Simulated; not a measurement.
Harmonic frequencies (cm⁻¹) at PBE0-D4/def2-TZVP from the program: 32, 217, 259, 311, 376, 562, 634, 667, 733, 758, 841, 924, 1025, 1119, 1441, 1699, 1830, 2213, 2237, 3127, 3214.

Q: Which molecule is it?
A. `O=C=C=C[SiH3]`
B. `C=C1[SiH2]C1=O`
C. `C#C[SiH2]C=O`
D. `C=C=C1O[SiH2]1`

A: B.

Wall times of runs on species here: PBE0-D4/def2-TZVP vibrational analysis (4 runs), 2.3 to 3.2 min each. They ran on 2 threads of Arm Neoverse V1 or Arm Neoverse V2. Shared hosts; development build.
